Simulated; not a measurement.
All-electron atom: Cm in [Rn] 5f7 6d1 7s2. Method: scalar-relativistic Kohn-Sham, PBE, spin-polarised, spherical densities, finite nucleus; open shells are filled with parallel spins first (spin-orbit coupling, left out, can overturn this in heavy ions); Fermi nuclear charge, rms radius 5.8153 fm; computed with a radial shooting solver on a logarithmic mesh with Libxc functionals. Some entries of the table are withheld. Estimate them.

| orbital | occ. | eigenvalue (eV) | r(max) (bohr) | <1/r> (bohr^-1) |
|---|---|---|---|---|
| 1s down | 1 | -128701.7 | 0.007511 | 132.6 |
| 1s up | 1 | -128701.7 | 0.007511 | 132.6 |
| 2s up | 1 | -24469.03 | 0.04519 | 31.29 |
| 2s down | 1 | -24468.99 | 0.04519 | 31.29 |
| 2p up | 3 | -20025.23 | 0.03909 | 25.51 |
| 2p down | 3 | -20025.20 | 0.03909 | 25.51 |
| 3s up | 1 | -6265.796 | 0.1283 | 11.49 |
| 3s down | 1 | -6264.969 | 0.1282 | 11.49 |
| 3p up | 3 | -5044.181 | 0.1321 | 9.879 |
| 3p down | 3 | -5043.310 | 0.1321 | 9.880 |
| 3d up | 5 | -4049.855 | 0.1082 | 9.118 |
| 3d down | 5 | -4049.169 | 0.1082 | 9.118 |
| 4s up | 1 | -1638.524 | 0.2849 | 5.030 |
| 4s down | 1 | -1637.990 | 0.2849 | 5.028 |
| 4p up | 3 | -1239.922 | 0.3065 | 4.376 |
| 4p down | 3 | -1239.482 | 0.3065 | 4.376 |
| 4d up | 5 | -861.8067 | 0.3091 | 3.952 |
| 4d down | 5 | -861.3151 | 0.3092 | 3.952 |
| 4f up | 7 | -470.0040 | 0.2662 | 3.613 |
| 4f down | 7 | -469.2121 | 0.2664 | 3.613 |
| 5s up | 1 | -373.9733 | 0.5858 | 2.298 |
| 5s down | 1 | -371.3449 | 0.5849 | 2.306 |
| 5p up | 3 | -248.4388 | 0.6530 | 1.969 |
| 5p down | 3 | -245.0160 | 0.6515 | 1.978 |
| 5d up | 5 | -122.3198 | 0.7324 | 1.647 |
| 5d down | 5 | -118.1930 | 0.7297 | 1.656 |
| 6s up | 1 | -57.2294 | 1.231 | 0.9878 |
| 6s down | 1 | -53.1908 | 1.236 | 0.9763 |
| 6p up | 3 | -27.0016 | 1.478 | 0.7749 |
| 6p down | 3 | -23.9032 | 1.494 | 0.7567 |
| 5f up | 7 | (1) | 0.9185 | 1.097 |
| 7s up | 1 | (2) | 3.201 | 0.3325 |
| 5f down | 0 | (3) | 0.9164 | 1.071 |
| 7s down | 1 | (4) | 3.352 | 0.3135 |
| 6d up | 1 | -2.4578 | 2.202 | 0.4288 |
| 6d down | 0 | -1.2140 | 2.374 | 0.3720 |

Answer. 
(1) 5f up eigenvalue (eV): -8.1976
(2) 7s up eigenvalue (eV): -4.7919
(3) 5f down eigenvalue (eV): -4.0426
(4) 7s down eigenvalue (eV): -3.9855

The calculation behind this took 0.34 s (wall time) on one thread (processor not recorded).
